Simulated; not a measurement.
Reactions of CH₅ClSSn, SMILES `C[S][SnH2][Cl]`.

Program: an electronic-structure code. Geometries: PBE0-D4/def2-TZVP. ΔE: electronic, gas phase. CCSD(T)/CBS adds triple-zeta CCSD(T) − MP2 to the extrapolated MP2 energy (def2 sets, frozen cores). This one scheme is used for every species. DFT in def2-TZVPP. def2 core potentials past Kr. For I, Se, Sn outer-core shells are correlated without core-valence functions, which leaves a few kJ/mol of doubt a bond. Scalar relativity is left out up to krypton. One conformer a species, not always the lowest.

```csv
reaction,ωB97M-V (kcal/mol),B2PLYP (kcal/mol),CCSD(T)/CBS(def2) (kcal/mol)
`C[S][SnH2][Cl]` + `CO[SiH](Cl)I` → `[Cl][SnH2][I]` + `CO[SiH](Cl)SC`,-7.2,-7.0,-6.8
`C[S][SnH2][Cl]` → `C[S][Sn][Cl]` + H₂,-3.1,-8.4,-4.2
`C[S][SnH2][Cl]` + H₂ → `[Cl][SnH3]` + CH₃SH,9.6,9.2,12.0
`C[S][SnH2][Cl]` + `FCS` → `FC[S][SnH2][Cl]` + CH₃SH,0.1,0.3,0.2
`C[S][SnH2][Cl]` + H₂Se → `[Cl][SnH2][SeH]` + CH₃SH,-4.1,-4.6,-4.2
`C[S][SnH2][Cl]` + CH₄ → `C[S][SnH2][CH3]` + HCl,28.6,29.1,27.6
`C[S][SnH2][Cl]` + `C=C[SiH2]S` → `C=[CH][SnH2][Cl]` + `CS[SiH2]S`,3.7,4.0,3.7
`C[S][SnH2][Cl]` + CH₃SH → `C[S][SnH2][S]C` + HCl,9.2,9.8,7.8
`C[S][SnH2][Cl]` + `[F][SnH]([Cl])[Cl]` → `C[S][SnH]([F])[Cl]` + `[Cl][SnH2][Cl]`,-2.2,-2.2,-2.0
`C[S][SnH2][Cl]` + HI → `[Cl][SnH2][I]` + CH₃SH,-11.2,-11.7,-11.8
```

Largest T1 diagnostic: 0.015, for `C[S][Sn][Cl]`.

Wall-clock times of runs on species here (2 to 13 atoms): PBE0-D4/def2-TZVPP single point (23 runs), 0.05 to 7.5 s each on 2 to 4 threads, plus one NVIDIA H100 GPU for 2 of the runs; PBE0-D4/def2-TZVP vibrational analysis (19 runs), 0.15 s to 5.9 min each on 2 to 4 threads. They ran on various AMD EPYC, Arm Neoverse and Intel Xeon processors (where recorded). Some hosts and some GPUs were shared, and the program was a development build.
